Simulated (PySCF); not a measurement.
# Simulated absorption spectrum

Species: C4H12FNSi.
Structure used (GFN2-xTB), in Å, numbered top down from 1:
```
atom  x, y, z in Å
C1    -1.4966   -1.2043    0.8591
N2    -1.1667   -0.2246   -0.1464
Si3   -1.9985    1.2820   -0.2074
C4     0.1627   -0.3580   -0.6822
C5     1.2694    0.1118    0.2711
C6     2.6298    0.0671   -0.4053
F7     3.6131    0.4653    0.4700
H8    -1.2760   -2.2076    0.4841
H9    -0.9425   -1.0571    1.7929
H10   -2.5587   -1.1424    1.0841
H11   -1.6765    1.8364   -1.5213
H12   -1.6268    2.2604    0.8304
H13   -3.4129    0.9451   -0.0542
H14    0.2163    0.2330   -1.5999
H15    0.3346   -1.4099   -0.9447
H16    1.0559    1.1342    0.5887
H17    1.2967   -0.5225    1.1589
H18    2.8888   -0.9485   -0.7243
H19    2.6781    0.7489   -1.2610
```

Method used: PySCF, TDDFT PBE0/def2-SVPD, vertical, gas phase, core orbitals frozen in the response.

Broadening: Gaussians 0.5 eV wide at half height, area fixed by f = 4.319×10⁻⁹ ∫ε dν̃. The width is an assumption, not a result. The curve ends short of the highest state used, and states not computed would add to its high-energy end.

λ (nm), ε (L mol⁻¹ cm⁻¹) and a bar:
```
    179.2       2059 ##############################
    180.7       2005 #############################
    182.1       1930 ############################
    183.6       1824 ###########################
    185.1       1698 #########################
    186.5       1577 #######################
    188.0       1465 #####################
    189.5       1392 ####################
    190.9       1373 ####################
    192.4       1407 #####################
    193.8       1483 ######################
    195.3       1589 #######################
    196.8       1696 #########################
    198.2       1770 ##########################
    199.7       1803 ##########################
    201.2       1776 ##########################
    202.6       1694 #########################
    204.1       1553 #######################
    205.6       1373 ####################
    207.0       1187 #################
    208.5        985 ##############
    209.9        809 ############
    211.4        642 #########
    212.9        506 #######
    214.3        406 ######
    215.8        328 #####
    217.3        275 ####
    218.7        242 ####
    220.2        220 ###
    221.7        207 ###
    223.1        198 ###
    224.6        189 ###
    226.0        180 ###
    227.5        168 ##
    229.0        155 ##
    230.4        140 ##
    231.9        123 ##
    233.4        106 ##
    234.8         90 #
    236.3         74 #
    237.7         60 #
    239.2         48 #
    240.7         37 #
    242.1         29 
    243.6         21 
    245.1         16 
    246.5         12 
    248.0          8 
    249.5          6 
    250.9          4 
    252.4          3 
    253.8          2 
    255.3          1 
    256.8          1 
    258.2          1 
    259.7          0
```

Question: Locate the maxima and give the states behind the curve.

Answer: 200 nm (6.21 eV), ε about 1800, made up of S2 (75%) and S3 (22%) (ε in L mol⁻¹ cm⁻¹; maxima over ε = 5, shares over 10%). At its high-energy end, 6.92 eV, the curve is still rising (ε about 2100, from S5, S6 and S7). The states used: S1 5.52 eV (f 0.0032); S2 6.16 eV (f 0.026); S3 6.30 eV (f 0.0080); S4 6.61 eV (f 0.0011); S5 6.73 eV (f 0.016); S6 6.83 eV (f 0.011); S7 7.13 eV (f 0.026); S8 7.52 eV (f 0.028).

Question: What would ε be at 6.21 eV, the highest of these maxima, with half the width (0.25 eV)?

Answer: About 3050 L mol⁻¹ cm⁻¹ against 1800, a factor of about 1.7; a lone state at its own centre would give exactly 2.

Question: On this curve, what absorbance would a 10⁻⁴ mol/L sample give at 254 nm over a 1 cm path?

Answer: 254 nm is 4.881 eV, where ε is about 1.8 L mol⁻¹ cm⁻¹, so A = ε c l ≈ 0.00018 (Beer–Lambert, with the gas-phase spectrum and the assumed width).

Question: Coming from long wavelengths, where does ε first pass 100 L mol⁻¹ cm⁻¹?

Answer: At about 234 nm (5.30 eV), 0.22 eV below S1.

The run took 44 s on one thread of an Arm Neoverse V1, no GPU, shared host, and the process peaked at 0.97 GiB of memory.

One conformer stands for the species.
